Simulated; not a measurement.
Consider the homolysis of the H–Sn bond: `C[O][SnH2][SH]` → H• + `C[O][SnH][SH]`•.

Gas-phase electronic energies from the program, PBE0-D4/def2-TZVP geometries. CBS: MP2 limit from def2 TZ/QZ plus the TZ coupled-cluster correction, frozen cores. This one scheme is used for every species, atoms too. Functionals use def2-TZVPP. B3LYP here is the variant with VWN-RPA as its local correlation; programs differ in this. Open shells (•) are unrestricted, without spin–orbit coupling. def2 core potentials past Kr. Bonds to Sn are less sure, by a few kJ/mol each and by 10 to 20 or more in all where they break to atoms, as the def2 sets lack core-valence functions. Each species was taken in one conformer, which may not be the lowest.

| level | ΔE (kcal/mol) | difference from CCSD(T)/CBS |
| --- | --- | --- |
| PBE-D4 | 69.4 | -9.5 |
| PBE0-D4 | 72.6 | -6.3 |
| B3LYP-D4 | 72.9 | -6.0 |
| PBE | 69.0 | -9.9 |
| r2SCAN | 71.5 | -7.4 |
| PBE0 | 72.1 | -6.8 |
| B3LYP | 72.2 | -6.7 |
| HF/def2-TZVPP | 59.6 | -19.3 |
| SCS-MP2/def2-TZVPP | 77.9 | -1.0 |
| CCSD/def2-TZVPP | 77.5 | -1.4 |
| HF/def2-QZVPP | 59.6 | -19.3 |
| MP2/def2-QZVPP | 76.2 | -2.7 |
| SCS-MP2/def2-QZVPP | 78.9 | 0.0 |
| HF/CBS(def2) | 59.5 | -19.4 |
| MP2/CBS(def2) | 76.9 | -2.0 |
| CCSD/CBS(def2) | 79.0 | 0.1 |
| CCSD(T)/CBS | 78.9 | 0 |

Largest T1 diagnostic among the species: 0.018.

In def2-TZVPP, CCSD(T) changes the Hartree–Fock value by +17.8 kcal/mol (the triples alone add −0.1 kcal/mol) and MP2 changes it by +15.8 kcal/mol; breaking electron pairs costs correlation energy, which Hartree–Fock lacks. From PBE to PBE0 (25 % exact exchange), in def2-TZVPP and without D4, ΔE moves by +3.2 kcal/mol.

CCSD(T)/CBS has its own doubt, a few kJ/mol and more with outer-core shells, so smaller differences from it don't rank the levels.

Wall-clock times of runs on species here (9 to 10 atoms): PBE-D4/def2-TZVPP single point (2 runs), 2 to 8 s each on 2 to 4 threads; B3LYP-D4/def2-TZVPP single point (2 runs), 3.8 to 11 s each on 2 to 4 threads; PBE0-D4/def2-TZVP relaxation (2 runs), 31 to 48 s each on 2 to 4 threads, plus one NVIDIA H100 GPU for one of the runs; PBE0-D4/def2-TZVP vibrational analysis, 2.1 min on 4 threads. They ran on AMD EPYC 7R13 or Intel Xeon Platinum 8488C. The hosts and some GPUs were shared, so the times are rough. The program was a development build.
